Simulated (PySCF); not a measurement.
C6H11N.
Bonds: C1–C2 (double), C2–N3, N3–C4, C4–C5, C5–C6, C6–C7, N3–C7. Hydrogens: H8, H9 on C1; H10 on C2; H11, H12 on C4; H13, H14 on C5; H15, H16 on C6; H17, H18 on C7.

Computed geometry: GFN2-xTB, gas phase.

Question: List the bond lengths, angles and torsions at this level.

Answer: 
```
                   bond  length (pm)
                  C1=C2        133.2
                  C2–N3        136.1
           N3–C4, N3–C7        144.3
           C4–C5, C6–C7        152.8
                  C5–C6        152.8
                  C1–H8        107.3
                  C1–H9        107.4
                 C2–H10        108.3
C4–H11 and 3 like bonds        109.8
C5–H13 and 3 like bonds        109.0
```

Bonds in one row agree within 1 pm and their mean is given. A selection of angles:
```
     angle  degrees
  C2–C1–H8    120.4
  C2–C1–H9    122.8
  H8–C1–H9    116.8
  C1–C2–N3    126.5
 C1–C2–H10    120.2
 N3–C2–H10    113.3
  C2–N3–C4    123.7
  C4–N3–C7    112.5
  N3–C4–C5    103.7
 N3–C4–H11    111.0
 C5–C4–H11    110.5
H11–C4–H12    108.0
  C4–C5–C6    102.5
 C4–C5–H13    112.6
 C4–C5–H14    110.0
 C6–C5–H13    112.9
 C6–C5–H14    109.9
H13–C5–H14    108.8
  C5–C6–C7    102.7
 C7–C6–H15    112.5
 N3–C7–H17    110.4
```

Dihedral angles: C1–C2–N3–C4 179° (antiperiplanar); C2–N3–C4–C5 -167° (antiperiplanar); N3–C4–C5–C6 -32° (synclinal); C4–C5–C6–C7 38° (synclinal); C5–C6–C7–N3 -30°; C2–N3–C7–C6 -169° (antiperiplanar). The mirror-image conformer, all signs reversed, is as good.

The 5-membered ring N3–C4–C5–C6–C7 has internal angles of 102.5° to 112.5° (sum 525°, against 540° for a flat polygon); it is puckered, 0.17 Å rms from its mean plane, widest ring torsion 38°. The C–C distances run from 1.332 Å (C1=C2, drawn double) to 1.528 Å (C6–C7, drawn single), a spread of 0.196 Å. Of the pairs four or more bonds apart, C7···H9 is among the closest relative to their van der Waals radii: 2.72 Å, 94 % of the sum of Bondi's values. The C–N distances run from 1.361 Å (C2–N3, drawn single) to 1.443 Å (N3–C7, drawn single), a spread of 0.082 Å. N3 (enamine nitrogen) is planar (angles 123.8°, 123.7° and 112.5°, sum 360.0°, 0.01 Å off the plane of its three neighbours).

Point group: C1 (no symmetry element, even within 0.4 Å). GFN2-xTB frequencies: not computed here. The numbers are those of one conformer.

Cost: the PBE0/pcSseg-1 NMR shielding run behind this (18 atoms in its input) took 24 s on one thread (processor not recorded).
